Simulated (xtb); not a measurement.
Cl₅Ta, charge -1, doublet, geometry from GFN2-xTB (such geometries of metal compounds can be far from the true shape) (the multiplicity is a formal guess).

The xtb input:
```
$ xtb mol.xyz --gfn 2 --chrg -1 --uhf 1 --grad --json

# file mol.xyz
6

Ta     0.05144744     0.04207757    -0.03644656
Cl     1.73907412    -0.59013818     1.59068050
Cl    -1.61972561     0.68775034    -1.67522975
Cl     0.07586183     2.18513661     0.77698286
Cl     1.13346920    -1.19605508    -1.63370108
Cl    -1.54960089    -1.26737972     1.09777330
```

What does this run give for the partial charges in atom order, total energy?


The partial charges in atom order is Ta1 0.87, Cl2 -0.45, Cl3 -0.45, Cl4 -0.32, Cl5 -0.32, Cl6 -0.31. The total energy comes out as -25.2756 Eh.
